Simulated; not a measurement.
Values are calculated unless marked as measured or tabulated.
No II, 101 electrons, occupied as [Rn] 5f13.5 7s1 7p0.5 (fractional occupations, a model configuration). Level of theory: Dirac Kohn-Sham, PBEsol, spin-unpolarised, spherical densities, point nucleus; open shells fill j = l - 1/2 first (a radial shooting solver on a logarithmic mesh with Libxc functionals).

X-ray form factor f0, the Fourier transform of the density (f0(0) = 101):

sin(theta)/lambda (1/angstrom)  f0 (electrons)
0.05                                    99.746
0.1                                     96.532
0.15                                    92.286
0.2                                     87.584
0.25                                    82.731
0.3                                     77.946
0.4                                     69.177
0.5                                     61.848
0.6                                     55.854
0.8                                     46.756
1                                       40.142
1.25                                    33.887
1.5                                     28.867
2                                       21.150

The run behind this took 0.25 s of wall time on one thread (processor not recorded).
